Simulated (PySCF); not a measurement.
Screening by computed properties: pick the candidate that meets the target.

All species are isolated and taken at one optimised geometry, non-relativistic unless stated. Electronic properties by PySCF.

Dipoles, sizes and rotational constants follow the conformer. The torsions of the flexible species, by atom-mapped SMILES:
- `[CH:1]#[C:2][c:3]1[n:4][s:5][c:6]([N:7]=[CH2:8])[n:9]1`: S5–C6–N7–C8 136°
- `[CH2:1]=[CH:2]/[N:3]=[CH:4]\[C:5]([NH2:6])=[O:7]`: C1–C2–N3–C4 -73°, N3–C4–C5–N6 12°, H–N6–C5–C4 -179°, H–N6–C5–C4 1°
- `[H]/[N:9]=[CH:8]\[c:7]1[c:3]([C:2]#[N:1])[s:4][n:5][cH:6]1`: C6–C7–C8–N9 180°
- `[CH:1]#[C:2][C:3]#[C:4][C:5](=[CH2:6])[C:7]([F:8])([F:9])[F:10]`: C4–C5–C7–F8 60°
- `[O:1]=[CH:2][C@@H:3]1[CH2:4][C:5](=[O:6])[O:7]1`: O1–C2–C3–C4 -90°
- `[CH2:1]=[CH:2][c:3]1[n:4][c:5]([C:6]#[N:7])[n:8][s:9]1`: C1–C2–C3–N4 180°

The conformers of `N[C@@H]1[C@H]2CC[C@@H](N)[C@@H]12` and `CCN1C[C@H](C)C=N1` aren't listed.

Question: Wanted: lowest triplet excitation (Tamm–Dancoff) between 3 eV and 5 eV (TDA PBE0/def2-SVPD) and lowest singlet excitation above 4.4 eV (TDDFT PBE0/def2-SVPD), at GFN2-xTB geometries. Which candidate meets both?
A. `N1(C[C@H](C)C=N1)CC`
B. `[H]/N=C\c1cnsc1C#N`
C. `C(=C)/N=C\C(N)=O`
D. `N[C@@H]1[C@H]2CC[C@@H](N)[C@@H]12`
E. `C#Cc1nsc(N=C)n1`

Answer: A. Computed values:
```
                          species  lowest triplet excitation (Tamm–Dancoff)  lowest singlet excitation
                 C(=C)/N=C\C(N)=O                                   2.73 eV                    3.36 eV
                  C#Cc1nsc(N=C)n1                                   2.92 eV                    3.86 eV
               [H]/N=C\c1cnsc1C#N                                   3.09 eV                    3.65 eV
              N1(C[C@H](C)C=N1)CC                                   3.38 eV                    5.00 eV
N[C@@H]1[C@H]2CC[C@@H](N)[C@@H]12                                   5.64 eV                    5.84 eV
```

Question: Wanted: dipole moment above 3.3 D (PBE0/def2-SVPD) and electronic spatial extent ⟨r²⟩ about the centre of nuclear charge above 1410 bohr² (PBE0/def2-SVPD), at GFN2-xTB geometries. Which candidate meets both?
A. `C=Cc1nc(C#N)ns1`
B. `N(=C/c1c(C#N)snc1)/[H]`
C. `C#CC1=NSC(N=C)=N1`
D. `O=C[C@H]1OC(C1)=O`
E. `C=C/N=C\C(N)=O`
F. `C#CC#CC(=C)C(F)(F)F`

Answer: A. Computed values:
```
               species  dipole moment  electronic spatial extent ⟨r²⟩ about the centre of nuclear charge
     O=C[C@H]1OC(C1)=O         1.73 D                                                          757 bohr²
   C#CC#CC(=C)C(F)(F)F         2.52 D                                                         1750 bohr²
     C#CC1=NSC(N=C)=N1         2.83 D                                                         1399 bohr²
N(=C/c1c(C#N)snc1)/[H]         3.19 D                                                         1243 bohr²
        C=C/N=C\C(N)=O         3.43 D                                                          793 bohr²
       C=Cc1nc(C#N)ns1         6.34 D                                                         1424 bohr²
```

Question: Wanted: static isotropic polarisability between 80 au and 85 au (PBE0/def2-SVPD) and HOMO energy above -7 eV (PBE0/def2-SVPD), at GFN2-xTB geometries. Which candidate meets both?
A. `O=C[C@@H]1CC(=O)O1`
B. `CCN1C[C@H](C)C=N1`
C. `C#CC#CC(=C)C(F)(F)F`
D. `[H]/N=C\C1=C(C#N)SN=C1`
E. `C=C/N=C\C(N)=O`
F. `C(#C)c1nsc(N=C)n1`
G. `[C@H]12[C@@H]([C@H]2N)CC[C@H]1N`

Answer: G. Computed values:
```
                        species  static isotropic polarisability  HOMO energy
             O=C[C@@H]1CC(=O)O1                          54.0 au     -8.27 eV
                 C=C/N=C\C(N)=O                          70.1 au     -6.96 eV
[C@H]12[C@@H]([C@H]2N)CC[C@H]1N                          83.2 au     -6.20 eV
              CCN1C[C@H](C)C=N1                          86.8 au     -5.60 eV
         [H]/N=C\C1=C(C#N)SN=C1                          93.8 au     -8.12 eV
            C#CC#CC(=C)C(F)(F)F                          96.4 au     -7.43 eV
              C(#C)c1nsc(N=C)n1                         102.6 au     -7.16 eV
```

Timing: 8 timed runs behind this (TDDFT PBE0/def2-SVPD; inputs of 11 to 20 atoms) took 14 to 76 s of wall time each (median 42 s), on one thread of various AMD EPYC, Arm Neoverse and Intel Xeon processors. The hosts were shared, so the times are rough.
